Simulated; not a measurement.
Reactions of CH$_{4}$F$_{2}$O$_{2}$Si (`O[SiH2]C(O)(F)F`).

Calculated with an electronic-structure code (gas phase, PBE0-D4/def2-TZVP geometries, no zero-point term in ΔE). CBS: MP2 limit from def2 TZ/QZ plus the TZ coupled-cluster correction, frozen cores. This one scheme is used for every species. Functionals use def2-TZVPP. One conformer a species, not always the lowest.

| reaction | PBE0-D4 (eV) | CCSD/CBS(def2) (eV) | B2PLYP (eV) |
| --- | --- | --- | --- |
| `O[SiH2]C(O)(F)F` → `OC(F)O[SiH2]F` | -1.70 | -1.85 | -1.82 |
| `O[SiH2]C(O)(F)F` + `O[SiH2][SiH3]` → `O[SiH2]O[SiH2][SiH3]` + `OC(F)F` | -1.58 | -1.68 | -1.66 |
| `O[SiH2]C(O)(F)F` → `F[C]F` + `O[SiH2]O` | 1.51 | 1.18 | 1.17 |
| `O[SiH2]C(O)(F)F` + CH₃OH → `COC(O)(F)F` + silanol | -0.14 | -0.12 | -0.13 |
| `O[SiH2]C(O)(F)F` + `O[SiH](O)S` → `O[SiH2]S[SiH](O)O` + `OC(F)F` | -1.20 | -1.13 | -1.11 |
| `O[SiH2]C(O)(F)F` + H₂ → `O[SiH2]C(F)F` + H₂O | -0.31 | -0.43 | -0.35 |
| `O[SiH2]C(O)(F)F` → `CO[Si](O)(F)F` | -5.10 | -5.54 | -5.39 |
| `O[SiH2]C(O)(F)F` + CH₄ → `C[SiH2]C(O)(F)F` + H₂O | 0.89 | 0.95 | 1.02 |
| `O[SiH2]C(O)(F)F` + `N[SiH](O)F` → `O[SiH2]N[SiH](O)F` + `OC(F)F` | -1.03 | -1.08 | -1.06 |
| `O[SiH2]C(O)(F)F` + NH₃ → `N[SiH2]C(O)(F)F` + H₂O | 0.35 | 0.36 | 0.41 |

Question: Give the CCSD(T)/CBS values in the same order. (Estimate.)

Answer: The calculation gave: -1.82, -1.65, 1.20, -0.11, -1.15, -0.39, -5.47, 0.93, -1.06, 0.36 eV.

Largest T1 diagnostic: 0.017, for `F[C]F`.

Wall times of runs on species here (2 to 13 atoms): PBE0-D4/def2-TZVPP single point (22 runs), 0.05 to 14 s each on 2 to 4 threads, plus one NVIDIA H100 GPU for 2 of the runs; PBE0-D4/def2-TZVP vibrational analysis (15 runs), 0.15 s to 2.5 min each on 2 to 4 threads. They ran on various AMD EPYC, Arm Neoverse and Intel Xeon processors (where recorded). Some hosts and some GPUs were shared with other jobs. The program was a development build.
